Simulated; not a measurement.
Results of a calculation; reference values are marked as such.
Ionisation ladder of californium, from Cf I to Cf XXII. Each ion is in the ground configuration listed by NIST, and IE = E(next ion) - E(this ion). Code: a radial shooting solver on a logarithmic mesh with Libxc functionals. Model: scalar-relativistic Kohn-Sham, PBE, spin-polarised, spherical densities, finite nucleus; open shells are filled with parallel spins first (spin-orbit coupling, left out, can overturn this in heavy ions); Fermi nuclear charge, rms radius 5.84 fm (estimated from 0.836 A^(1/3) + 0.57 fm).

| species | configuration | E (hartree) | IE, Delta-SCF (eV) | -e(HOMO) (eV) | HOMO | <r> HOMO (bohr) | IE, NIST (eV) | kind | error (eV) |
|---|---|---|---|---|---|---|---|---|---|
| Cf I | [Rn] 5f10 7s2 | -32913.0336 | 6.262 | 2.839 | 5f down | 1.23 | 6.282 | exp. | -0.020 |
| Cf II | [Rn] 5f10 7s1 | -32912.8035 | 12.596 | 9.350 | 5f down | 1.21 | 12.0 | semi-emp. | +0.596 |
| Cf III | [Rn] 5f10 | -32912.3406 | 24.005 | 17.067 | 5f down | 1.20 | 22.4 | semi-emp. | +1.605 |
| Cf IV | [Rn] 5f9 | -32911.4585 | 38.854 | 31.134 | 5f down | 1.14 | 37.7 | semi-emp. | +1.154 |
| Cf V | [Rn] 5f8 | -32910.0306 | 55.041 | 46.696 | 5f down | 1.09 | 52 | theory | +3.141 |
| Cf VI | [Rn] 5f7 | -32908.0079 | 77.374 | 68.229 | 5f up | 1.04 | 75 | theory | +2.374 |
| Cf VII | [Rn] 5f6 | -32905.1644 | 96.211 | 86.588 | 5f up | 1.01 | 91 | theory | +5.211 |
| Cf VIII | [Rn] 5f5 | -32901.6287 | 115.95 | 105.89 | 5f up | 0.982 | 113 | theory | +3.1 |
| Cf IX | [Rn] 5f4 | -32897.3676 | 142.52 | 126.06 | 5f up | 0.959 | 133 | theory | +9.5 |
| Cf X | [Hg] 5f7 6p2 | -32892.1302 | 144.94 | 134.52 | 5f up | 0.985 | 152 | theory | -7.1 |
| Cf XI | [Hg] 5f6 6p2 | -32886.8038 | 166.26 | 155.46 | 5f up | 0.962 | 178 | theory | -11.7 |
| Cf XII | [Hg] 5f5 6p2 | -32880.6937 | 188.34 | 177.18 | 5f up | 0.940 | 201 | theory | -12.7 |
| Cf XIII | [Hg] 5f4 6p2 | -32873.7722 | 211.13 | 196.69 | 6p up | 1.32 | 225 | theory | -13.9 |
| Cf XIV | [Hg] 5f3 6p2 | -32866.0131 | 224.09 | 215.84 | 6p up | 1.29 | 247 | theory | -22.9 |
| Cf XV | [Hg] 5f3 6p1 | -32857.7781 | 240.97 | 232.68 | 6p up | 1.28 | 265 | theory | -24.0 |
| Cf XVI | [Hg] 5f3 | -32848.9225 | 274.42 | 262.15 | 5f up | 0.882 | 286 | theory | -11.6 |
| Cf XVII | [Hg] 5f2 | -32838.8377 | 299.41 | 286.85 | 5f up | 0.866 | 310 | theory | -10.6 |
| Cf XVIII | [Hg] 5f1 | -32827.8347 | 324.96 | 312.13 | 5f up | 0.851 | 334 | theory | -9.0 |
| Cf XIX | [Hg] | -32815.8927 | 374.15 | 364.32 | 6s | 1.08 | 368 | theory | +6.1 |
| Cf XX | [Xe] 4f14 5d10 6s1 | -32802.1430 | 396.15 | 386.20 | 6s up | 1.07 | 390 | theory | +6.2 |
| Cf XXI | [Xe] 4f14 5d10 | -32787.5847 | 542.93 | 528.12 | 5d | 0.716 | 536 | theory | +6.9 |
| Cf XXII | [Xe] 4f14 5d9 | -32767.6323 | 573.55 | 558.60 | 5d down | 0.710 | 566 | theory | +7.5 |

Reference values: NIST Atomic Spectra Database (exp. = measured, semi-emp. = semi-empirical, theory = theoretical value adopted there). Errors are taken from the NIST values before rounding. The ionisation energy per charge of the ion left behind rises most, in proportion, at Cf XXI ([Xe] 4f14 5d10), from 19.808 to 25.854 eV. Against the entries that are not theoretical the mean signed error is +3.7 % and the largest +7.2 %. Open shells are spherical and high-spin; term and fine-structure splittings are not resolved. Spin-orbit splitting is averaged out at the scalar-relativistic level.

Run times: 23 timed runs behind this took 0.3 to 0.4 s of wall time each (median 0.32 s), on one thread (processor not recorded).
